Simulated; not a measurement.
`BOC(F)Cl` → `OB(Cl)CF`  (isomerisation)

Gas-phase electronic energies from the program, PBE0-D4/def2-TZVP geometries. CCSD(T)/CBS adds triple-zeta CCSD(T) − MP2 to the extrapolated MP2 energy (def2 sets, frozen cores). DFT in def2-TZVPP. B3LYP here is the variant with VWN-RPA as its local correlation; programs differ in this. HSE06 is defined as in plane-wave codes. Each species was taken in one conformer, which may not be the lowest.

**Question.** Is it downhill or uphill in electronic energy at CCSD(T)/CBS, and by how much? (Best estimate.)

**Answer.** The program gave: Downhill: ΔE = -189.8 kJ/mol.

**Question.** What do these levels give: PBE0-D4, ωB97X-V, B3LYP, HSE06, RPA@PBE/def2-TZVPP, SCS-MP2/def2-TZVPP? (An estimate is asked.)

**Answer.** The program gave: PBE0-D4 -190.1, ωB97X-V -182.4, B3LYP -184.8, HSE06 -189.9, RPA@PBE/def2-TZVPP -177.1, SCS-MP2/def2-TZVPP -186.0 kJ/mol.

Largest T1 diagnostic among the species: 0.013.

From PBE to PBE0 (25 % exact exchange), in def2-TZVPP and without D4, ΔE moves by −4.5 kJ/mol. Leaving LDA and LC-ωPBE aside and taking each functional with its dispersion term where it has one, the values, not all of them listed here, spread over 15.9 kJ/mol, from B97M-V to BLYP-D4.

Wall times of runs on species here (8 atoms): BLYP-D4/def2-TZVPP single point (2 runs), 2.2 to 3.2 s each; PBE0-D4/def2-TZVP vibrational analysis (2 runs), 2 to 2.7 min each. They ran on 2 threads of Arm Neoverse V1 or Arm Neoverse V2. The hosts were shared with other jobs. The program was a development build.
